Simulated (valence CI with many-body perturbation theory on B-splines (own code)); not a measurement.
# Questions on Hs76+

Method: relativistic CI+MBPT: four valence electrons over a frozen Dirac-Fock core [Ar] 3d10, a basis of 9 s, 9 p, 8 d, 6 f, 3 g, 1 h functions for each j, with the one-electron correlation potential Σ1 (screened to all orders), the two-electron term Σ2, the three-electron term Σ3, Breit, model QED; selected single and double excitations, second order for the rest, scaled by the run's own slope (own B-spline code, finite nucleus).

No measured spectrum was set against this ion. As an estimate, large intervals hold to a few tenths of a per cent, small ones and those within an open d or f shell to about a per cent.

Levels are named by their leading jj configuration (3d3/2^4 stands for four electrons in 3d with j = 3/2), which in mixed levels can hold well under half, so a name can repeat and another be missing.

Rates and lifetimes use the calculated energies. Strong lines usually hold to 10 to 20 %, long lifetimes can be off by a factor of two.

(1) What is the ground level?

(2) What are the static dipole polarisabilities of the lowest levels?

(3) Name the longest-lived excited levels whose lifetime is computed, and their main decay.

(4) How well does LS coupling describe the low levels?

(5) What is the ionisation energy?

Answers

(1) (4s^2 4p1/2^2) J=0, composition 67 % 4s²4p² ³P + 32 % 4s²4p² ¹S.

(2) (4s^2 4p1/2^2) J=0 0.00256 bohr³, of which the core gives 0.000322.

(3) (4s^2 4p1/2 4p3/2) J=2 at 768.8 eV lives 1.83 ns, mostly by E2 to (4s^2 4p1/2^2) J=0; (4s^2 4p1/2 4p3/2) J=1 at 762.1 eV lives 412 ps, mostly by M1 to (4s^2 4p1/2^2) J=0.

(4) Among the lowest 20 levels the leading LS term, summed over configurations, holds 53 % on average. For single configurations the figures are 53 % in LS and 98 % in jj coupling. Terms mix most in the J = 2 level at 1411.1 eV, where the leading one holds 26 %.

(5) 6842.3 eV; NIST lists 6840 ± 110 eV (theoretical).

Run time: the run behind this took 38 s on one thread of Arm Neoverse V2. The host was shared with other jobs, which can slow a run.
